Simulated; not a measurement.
Species: K IV. Configuration: [Ne] 3s2 3p3.75 4f0.25 (fractional occupations, a model configuration). Calculated with a radial shooting solver on a logarithmic mesh with Libxc functionals: scalar-relativistic Kohn-Sham, LDA (Slater exchange, Perdew-Zunger correlation), spin-polarised, spherical densities, finite nucleus; open shells are filled with parallel spins first; Fermi nuclear charge, rms radius 3.4349 fm.

Unscreened Slater integrals over Kohn-Sham orbitals (eV). They are taken over the spin-up orbitals. Empty in this configuration: 3d.

\begin{tabular}{lr}
integral & value \\ \hline
F0(4f,4f) & 5.2344 \\
F2(4f,4f) & 2.8301 \\
F4(4f,4f) & 1.8651 \\
F6(4f,4f) & 1.3714 \\
F0(4f,3p) & 6.6340 \\
F2(4f,3p) & 1.0998 \\
G2(4f,3p) & 0.36149 \\
G4(4f,3p) & 0.23500 \\
F0(4f,3s) & 6.6434 \\
G3(4f,3s) & 0.21488 \\
F0(4f,2p) & 6.6647 \\
F2(4f,2p) & 0.10417 \\
G2(4f,2p) & 0.0021817 \\
G4(4f,2p) & 0.0013937 \\
F0(4f,3d) & 6.5969 \\
F2(4f,3d) & 1.3736 \\
F4(4f,3d) & 0.60212 \\
G1(4f,3d) & 0.87124 \\
G3(4f,3d) & 0.50590 \\
G5(4f,3d) & 0.34819 \\
F0(3p,3p) & 19.249 \\
F2(3p,3p) & 9.7601 \\
F0(3p,3s) & 19.865 \\
G1(3p,3s) & 13.267 \\
F0(3p,2p) & 26.064 \\
F2(3p,2p) & 5.0372 \\
G0(3p,2p) & 2.0418 \\
G2(3p,2p) & 2.0873 \\
F0(3p,3d) & 17.785 \\
F2(3p,3d) & 8.7009 \\
G1(3p,3d) & 10.864 \\
G3(3p,3d) & 6.6395 \\
F0(3s,3s) & 20.553 \\
F0(3s,2p) & 27.254 \\
G1(3s,2p) & 2.2533 \\
F0(3s,3d) & 18.307 \\
G2(3s,3d) & 8.3431 \\
F0(2p,2p) & 71.130 \\
F2(2p,2p) & 33.146 \\
F0(2p,3d) & 22.526 \\
F2(2p,3d) & 3.8333 \\
G1(2p,3d) & 2.5784 \\
G3(2p,3d) & 1.4553 \\
F0(3d,3d) & 16.640 \\
F2(3d,3d) & 8.0792 \\
F4(3d,3d) & 5.1099 \\
\end{tabular}

Derived for the open shells (J is the average intra-shell exchange parameter used in DFT+U). 3p: J = F2/5 = 1.952 eV. 4f: F4/F2 = 0.659, F6/F2 = 0.485, J = (286 F2 + 195 F4 + 250 F6)/6435 = 0.2356 eV.

Timing: the run behind this took 0.11 s of wall time on one thread (processor not recorded).
